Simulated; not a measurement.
Reactions of CH₇FOSi₂ (`OC(F)[SiH2][SiH3]`).

Gas-phase electronic energies from the program, PBE0-D4/def2-TZVP geometries. CCSD(T)/CBS is the MP2 limit (def2-TZVPP, def2-QZVPP) plus CCSD(T) − MP2 in def2-TZVPP, frozen cores. This one scheme is used for every species. DFT in def2-TZVPP. For Ge outer-core shells are correlated without core-valence functions, which leaves a few kJ/mol of doubt a bond. Scalar relativity is left out up to krypton. Each species was taken in one conformer, which may not be the lowest. Close contacts that the SMILES don't draw, and that count in the energies: S···Al 2.54 Å in `[AlH2][O]CS`; H···Al 2.01 Å in `[AlH2][SiH2][SiH2][SiH3]`.

```
                                                                                 reaction  ωB97M-V (kJ/mol)  PBE-D4 (kJ/mol)
                          `OC(F)[SiH2][SiH3]` + `CBOC=O` → `O=CO[SiH2][SiH3]` + `CBC(O)F`                19               22
                                                 `OC(F)[SiH2][SiH3]` → `CO[SiH](F)[SiH3]`              -297             -274
`OC(F)[SiH2][SiH3]` + `C[O][GeH]([OH])[OH]` → `C[SiH2]C(O)F` + `[OH][GeH]([OH])[O][SiH3]`              -205             -173
                `OC(F)[SiH2][SiH3]` + `[AlH2][O]CS` → `OC(F)[SiH2]S` + `[AlH2][O]C[SiH3]`               -72              -52
     `OC(F)[SiH2][SiH3]` + `[AlH2][CH2][SiH3]` → `[SiH3][CH2][AlH][SiH3]` + `OC(F)[SiH3]`                 1               -1
                  `OC(F)[SiH2][SiH3]` + `C#C[SiH2]S` → `C#C[SiH2]S[SiH3]` + `OC(F)[SiH3]`               -66              -52
  `OC(F)[SiH2][SiH3]` + `[AlH2][SiH2][SiH3]` → `[AlH2][SiH2][SiH2][SiH3]` + `OC(F)[SiH3]`               -19              -23
                                    `OC(F)[SiH2][SiH3]` + `BN` → `BN[SiH2][SiH3]` + `OCF`               -59              -52
`OC(F)[SiH2][SiH3]` + `[CH3][AlH][O][SiH3]` → `[CH3][AlH][O][SiH2][SiH3]` + `OC(F)[SiH3]`                 6                4
                                         `OC(F)[SiH2][SiH3]` + HCl → `OC(F)Cl` + disilane                11                6
```

**Question.** Give the CCSD(T)/CBS values in the same order. (Best estimate.)

**Answer.** The program gave: 18, -307, -204, -68, -2, -64, -17, -64, 6, 15 kJ/mol.

Largest T1 diagnostic: 0.016, for `O=CO[SiH2][SiH3]`.

Wall times of runs on species here (2 to 14 atoms): PBE-D4/def2-TZVPP single point (26 runs), 0.25 to 4.8 s each on 2 to 4 threads; CCSD(T)/def2-QZVPP single point (2 runs), 0.95 to 18 s each on 2 threads; MP2/def2-QZVPP single point (24 runs), 4.3 to 42 s each on 2 to 4 threads, plus one NVIDIA H100 GPU for one of the runs; PBE0-D4/def2-TZVP vibrational analysis (18 runs), 1.5 s to 4 min each on 2 to 4 threads. They ran on various AMD EPYC, Arm Neoverse and Intel Xeon processors (where recorded). Some hosts and some GPUs were shared with other jobs. The program was a development build.
